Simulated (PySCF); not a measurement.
Isomers of C6H7ClOSi. Computed with PySCF, TDDFT CAM-B3LYP/def2-SVPD, vertical, gas phase, core orbitals frozen in the response. Geometries: GFN2-xTB; one conformer of each isolated species. Triplets are in the Tamm–Dancoff approximation.

A. `C1(C(=O)C)=CC=C([SiH2]1)Cl`
B. `[SiH3]OC1=CC=C/C1=C\Cl`
C. `C(/C(=C/[SiH2]C)Cl)(C#C)=O`

Lowest singlet levels (six at most, fewer where fewer were computed) with oscillator strengths:

1. 406 nm (f 0.026); 246 nm (f 0.473); 224 nm (f 0.001); 205 nm (f 0.000); 201 nm (f 0.000); 200 nm (f 0.000); T1 2.02 eV
2. 340 nm (f 0.000); 268 nm (f 0.032); 265 nm (f 0.169); 225 nm (f 0.115); 209 nm (f 0.005); 206 nm (f 0.002); T1 3.00 eV
3. 334 nm (f 0.000); 329 nm (f 0.216); 261 nm (f 0.000); 215 nm (f 0.002); 201 nm (f 0.041); 199 nm (f 0.000); T1 2.16 eV

Question: Match each spectrum to its molecule.

Answer: 1 = B, 2 = C, 3 = A.
- A: S1 at 3.71 eV, HOMO-1→LUMO (84%), HOMO-1→LUMO+2 (14%); Löwdin shares by element: HOMO carbon 56% or more, chlorine 17% (atoms not listed hold the other 26%); LUMO carbon 62% or more (atoms not listed hold the other 38%); HOMO -8.14 and LUMO -1.56 eV; point group Cs, 3 of its 6 listed states under f = 0.0005.
- B: S1 at 3.06 eV, HOMO→LUMO (99%); Löwdin shares by element: HOMO carbon 75% or more (atoms not listed hold the other 25%); LUMO carbon 63% or more (atoms not listed hold the other 37%); HOMO -7.30 and LUMO -1.05 eV; point group Cs, 3 of its 6 listed states under f = 0.0005.
- C: S1 at 3.64 eV, HOMO-1→LUMO (81%), HOMO-2→LUMO (12%); Löwdin shares by element: HOMO carbon 49% or more, chlorine 29%, oxygen 7%; LUMO carbon 48% or more, oxygen 21% (atoms not listed hold the other 31%); HOMO -9.16 and LUMO -1.76 eV.
A and C have S1 within 0.07 eV of each other; their strongest listed levels stand at 3.77 eV (f 0.216) and 4.68 eV (f 0.169).

Time and hardware: 3 timed runs behind this (TDDFT CAM-B3LYP/def2-SVPD; inputs of 16 atoms) needed 71 s to 2.5 min of wall time each, on one thread of various Arm Neoverse and Intel Xeon processors. The hosts were shared with other jobs.
